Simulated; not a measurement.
Values are calculated unless marked as measured or tabulated.
All-electron atom: Db2+ in [Rn] 5f14 6d2 7s1.

Code: a radial shooting solver on a logarithmic mesh with Libxc functionals. Model: Dirac Kohn-Sham, PBEsol, spin-unpolarised, spherical densities, finite nucleus; open shells are shared between the two j in proportion to 2j + 1; Fermi nuclear charge, rms radius 5.96 fm (estimated from 0.836 A^(1/3) + 0.57 fm).

Energy parts (hartree):
| part | energy |
|---|---|
| total | -39709.2279 |
| kinetic | 53100.7911 |
| electron-nucleus | -106612.3076 |
| Hartree | 14409.7888 |
| exchange-correlation | -607.5002 |

Orbitals (lengths in bohr, moments of r in powers of bohr; <r^-3> diverges for s and p1/2):
\begin{tabular}{lrrrr}
orbital & occ. & eigenvalue (hartree) & <r^-3> & small-component weight \\ \hline
1s1/2 & 2 & -5918.242 & - & 1.75e-01 \\
2s1/2 & 2 & -1166.571 & - & 4.24e-02 \\
2p1/2 & 2 & -1132.848 & - & 4.28e-02 \\
2p3/2 & 4 & -854.7456 & 57750 & 3.38e-02 \\
3s1/2 & 2 & -306.9429 & - & 1.48e-02 \\
3p1/2 & 2 & -290.8601 & - & 1.48e-02 \\
3p3/2 & 4 & -224.6247 & 15210 & 1.22e-02 \\
3d3/2 & 4 & -199.3690 & 2743 & 1.21e-02 \\
3d5/2 & 6 & -187.1737 & 1928 & 1.15e-02 \\
4s1/2 & 2 & -84.58309 & - & 5.65e-03 \\
4p1/2 & 2 & -76.91872 & - & 5.57e-03 \\
4p3/2 & 4 & -58.54669 & 4312 & 4.54e-03 \\
4d3/2 & 4 & -46.51730 & 751.1 & 4.32e-03 \\
4d5/2 & 6 & -43.36114 & 510.8 & 4.09e-03 \\
4f5/2 & 6 & -27.51298 & 135.6 & 3.74e-03 \\
4f7/2 & 8 & -26.61155 & 124.3 & 3.65e-03 \\
5s1/2 & 2 & -20.74847 & - & 2.04e-03 \\
5p1/2 & 2 & -17.46555 & - & 1.94e-03 \\
5p3/2 & 4 & -12.48889 & 1159 & 1.53e-03 \\
5d3/2 & 4 & -7.69498 & 176.7 & 1.30e-03 \\
5d5/2 & 6 & -6.97006 & 117.4 & 1.21e-03 \\
5f5/2 & 6 & -1.55977 & 19.34 & 7.47e-04 \\
5f7/2 & 8 & -1.43698 & 17.22 & 7.11e-04 \\
6s1/2 & 2 & -3.70151 & - & 5.23e-04 \\
6p1/2 & 2 & -2.65626 & - & 4.34e-04 \\
6p3/2 & 4 & -1.81524 & 180.7 & 2.93e-04 \\
6d3/2 & 0.8 & -0.72121 & 14.06 & 1.39e-04 \\
6d5/2 & 1.2 & -0.66583 & 8.770 & 1.22e-04 \\
7s1/2 & 1 & -0.75982 & - & 8.44e-05 \\
\end{tabular}

The highest occupied level is 6d5/2 at -18.118 eV. Summed over all electrons, <r^2> = 60.15 bohr^2, which gives a Langevin (diamagnetic) susceptibility term of -47.6 x 10^-6 cm^3/mol. The electron density at the nucleus is 1.875e+07 e/bohr^3. For comparison, the ionisation energy in NIST's Atomic Spectra Database is 23 eV (theoretical). In exact Kohn-Sham theory the highest level is minus the ionisation energy, but local and semilocal functionals leave it too shallow, through self-interaction and a potential that decays too fast; potentials with the right tail come closer.

Beside tabulated values, note that spin-unpolarised runs miss the spin-polarisation part of the exchange energy of open shells.

Run time: the run behind this took 0.2 s of wall time on one thread (processor not recorded).
